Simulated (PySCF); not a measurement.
## Diatomics of Li with the halogens

r²SCAN with double-zeta basis sets in PySCF, for the lowest determinant that a PBE0 search found; no spin–orbit coupling. De refers to high-spin ground-configuration atoms. A positive dipole means M(−)Li(+).

| M | basis | state (unpaired electrons) | Re (Å) | ωe (cm⁻¹) | De (eV) | μ (D) |
| --- | --- | --- | --- | --- | --- | --- |
| F | cc-pVDZ | singlet (closed shell) | 1.588 | 965 | 5.72 | 6.17 |
| Br | cc-pVDZ/cc-pVDZ-PP | singlet (closed shell) | 2.218 | 544 | 4.30 | 7.18 |
| I | def2-SVP | singlet (closed shell) | 2.400 | 491 | 3.81 | 7.47 |
| At | cc-pVDZ/cc-pVDZ-PP | singlet (closed shell) | 2.513 | 458 | 3.47 | 7.03 |

(1) By what factor does the bond length vary along the series?

The rows differ in basis set, which adds steps of its own.

Down a group the atoms grow and get heavier, so bonds lengthen and wavenumbers fall; this series shows no clear exception.

These are scalar-relativistic numbers at best; spin–orbit coupling would shift them, the dissociation energy most.

Results:

(1) At r²SCAN it runs from 1.588 Å (LiF) to 2.513 Å (LiAt), a factor of 1.58.
